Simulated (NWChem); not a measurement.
System: CH8InN; SMILES of its parts N.[CH3][InH2]

The following NWChem deck was run.

```
start job
memory heap 200 mb stack 900 mb global 1100 mb
geometry units angstroms noautoz
  In    -0.432325     0.130568    -0.000482
  H     -1.277555    -0.159880     1.503107
  H     -1.277975    -0.159943    -1.503823
  C      1.293161     1.466964    -0.000919
  H      0.953903     2.514756    -0.003267
  H      1.918860     1.320200    -0.894941
  H      1.916950     1.323278     0.894906
  N      0.779768    -1.957189    -0.000644
  H      1.376133    -2.047090    -0.822562
  H      0.137605    -2.748989    -0.001352
  H      1.375205    -2.047793     0.821868
end
basis spherical
  * library def2-tzvp
end
ecp
  In library def2-ecp
end
dft
  xc xtpss03 ctpss03
  iterations 150
  mulliken
end
task dft energy
```

All runs use the structure optimised with PBE0/def2-SVP. def2 effective core potentials on In; no spin-orbit coupling.

**Question.** Give the results of this calculation. (TPSS/def2-TZVP with def2 effective core potentials on In.) Quantities: basis functions; energy (Ha); highest occupied level (eV); orbital gap (eV); dipole (D).

**Answer.** 
| Item | Result |
|---|---|
| number of basis functions | 160 |
| energy (Ha) | -287.78 |
| highest occupied level (eV) | -5.73 |
| orbital gap (eV) | 4.80 |
| dipole (D) | 4.64 |
